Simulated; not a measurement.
Results of a calculation; reference values are marked as such.
Neutral americium, configuration [Rn] 5f7 7s2. Code: a radial shooting solver on a logarithmic mesh with Libxc functionals. Model: Dirac Kohn-Sham, PBEsol, spin-unpolarised, spherical densities, point nucleus; open shells fill j = l - 1/2 first.

Unscreened Slater integrals over Kohn-Sham orbitals (eV). Large and small components are both included.

integral,value
"F0(5f7/2,5f7/2)",17.861
"F2(5f7/2,5f7/2)",8.5251
"F4(5f7/2,5f7/2)",5.4672
"F6(5f7/2,5f7/2)",3.9806
"F0(5f7/2,5f5/2)",18.257
"F2(5f7/2,5f5/2)",8.7472
"F4(5f7/2,5f5/2)",5.6186
"G2(5f7/2,5f5/2)",8.7355
"G4(5f7/2,5f5/2)",5.6129
"G6(5f7/2,5f5/2)",4.0899
"F0(5f7/2,7s1/2)",7.6361
"G3(5f7/2,7s1/2)",0.54250
"F0(5f7/2,6p3/2)",14.779
"F2(5f7/2,6p3/2)",6.5330
"G2(5f7/2,6p3/2)",4.5724
"G4(5f7/2,6p3/2)",3.2934
"F0(5f5/2,5f5/2)",18.673
"F2(5f5/2,5f5/2)",8.9900
"F4(5f5/2,5f5/2)",5.7857
"F0(5f5/2,7s1/2)",7.6730
"G3(5f5/2,7s1/2)",0.48288
"F0(5f5/2,6p3/2)",15.001
"F2(5f5/2,6p3/2)",6.5370
"G2(5f5/2,6p3/2)",4.4345
"G4(5f5/2,6p3/2)",3.2180
"F0(7s1/2,7s1/2)",6.0460
"F0(7s1/2,6p3/2)",7.4760
"G1(7s1/2,6p3/2)",0.84579
"F0(6p3/2,6p3/2)",13.408
"F2(6p3/2,6p3/2)",7.2828

Cost: the calculation behind this took 0.31 s of wall time on one thread (processor not recorded).
